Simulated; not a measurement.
Bh I, 107 electrons, occupied as [Rn] 5f13 6d5 7s2 7p1 (not the ground configuration).

All-electron calculation, scalar-relativistic Kohn-Sham, PBE, spin-polarised, spherical densities, point nucleus; open shells are filled with parallel spins first (spin-orbit coupling, left out, can overturn this in heavy ions). Program: a radial shooting solver on a logarithmic mesh with Libxc functionals.

Energy parts (hartree):
part                        energy
total                  -41567.8843
kinetic                 53655.3980
electron-nucleus      -109567.3481
Hartree                 14970.0065
exchange-correlation     -625.9407

Orbitals (lengths in bohr, moments of r in powers of bohr; r(max) is where P^2 peaks):
| orbital | occ. | eigenvalue (hartree) | r(max) |
|---|---|---|---|
| 1s up | 1 | -6276.978 | 0.005884 |
| 1s down | 1 | -6276.978 | 0.005884 |
| 2s up | 1 | -1250.075 | 0.03729 |
| 2s down | 1 | -1250.070 | 0.03729 |
| 2p up | 3 | -963.4386 | 0.03390 |
| 2p down | 3 | -963.4336 | 0.03390 |
| 3s up | 1 | -330.6477 | 0.1073 |
| 3s down | 1 | -330.6379 | 0.1073 |
| 3p up | 3 | -253.7555 | 0.1147 |
| 3p down | 3 | -253.7449 | 0.1147 |
| 3d up | 5 | -203.5347 | 0.09468 |
| 3d down | 5 | -203.5241 | 0.09468 |
| 4s up | 1 | -92.05030 | 0.2378 |
| 4s down | 1 | -92.04099 | 0.2379 |
| 4p up | 3 | -67.17401 | 0.2632 |
| 4p down | 3 | -67.16621 | 0.2632 |
| 4d up | 5 | -48.03857 | 0.2657 |
| 4d down | 5 | -48.02944 | 0.2657 |
| 4f up | 7 | -29.59708 | 0.2251 |
| 4f down | 7 | -29.58522 | 0.2251 |
| 5s up | 1 | -22.88533 | 0.4776 |
| 5s down | 1 | -22.85345 | 0.4775 |
| 5p up | 3 | -14.74420 | 0.5429 |
| 5p down | 3 | -14.70857 | 0.5428 |
| 5d up | 5 | -7.93510 | 0.5996 |
| 5d down | 5 | -7.89754 | 0.5995 |
| 6s up | 1 | -3.90907 | 0.9679 |
| 6s down | 1 | -3.84430 | 0.9654 |
| 6p up | 3 | -1.85921 | 1.179 |
| 6p down | 3 | -1.76223 | 1.171 |
| 5f up | 7 | -1.67498 | 0.6825 |
| 5f down | 6 | -1.62653 | 0.6819 |
| 7s up | 1 | -0.38283 | 2.307 |
| 6d up | 5 | -0.33145 | 1.593 |
| 7s down | 1 | -0.28776 | 2.356 |
| 6d down | 0 | -0.21666 | 1.585 |
| 7p up | 1 | -0.09364 | 3.395 |

The highest occupied level is 7p up at -2.548 eV. The configuration is held as typed, so some empty levels lie below it. Spin moment in Bohr magnetons: 7. Summed over all electrons, <r^2> = 95.25 bohr^2, which gives a Langevin (diamagnetic) susceptibility term of -75.4 x 10^-6 cm^3/mol. The density falls to 0.001 e/bohr^3 at r = 4.91 bohr.

The run behind this took 0.56 s of wall time on one thread (processor not recorded).
